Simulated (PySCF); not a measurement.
Cl4SW (SMILES [S]=[W]([Cl])([Cl])([Cl])[Cl]), singlet, at a GFN2-xTB geometry (a trigonal bipyramid with S axial, held fixed here; the real molecule is a square pyramid with S at the apex, so the values below belong to the wrong shape) (core potentials on W).

PySCF was given this input:
```python
from pyscf import gto, scf, dft

mol = gto.Mole()
mol.atom = '''
    W     0.05136557   -0.02213398    0.05443562
    S     1.49823173   -0.64560426    1.58777894
    Cl   -1.46040727    0.62930529   -1.54769376
    Cl    0.27309176    2.15259903    0.49173666
    Cl    1.19778788   -0.92365033   -1.63163749
    Cl   -1.64416414   -1.15427854    0.95625937
'''
mol.basis = 'def2-svp'
mol.ecp = {'W': 'def2-svp'}
mol.verbose = 4
mol.build()

mf = dft.RKS(mol)
mf.xc = 'pbe'
mf = mf.density_fit(auxbasis='def2-universal-jkfit')
mf.kernel()
```

Task: Estimate the HOMO energy that DF-PBE/def2-SVP (PySCF) returns for this input.

Result: -7.16 eV

Task: Give the dipole moment at the level DF-PBE/def2-SVP.

Result: 0.45 D

Task: Give the nuclear repulsion energy at the level DF-PBE/def2-SVP.

Result: 711.4234 Eh

Task: Roughly what does it cost on one core?

Result: very roughly 19 core-seconds.
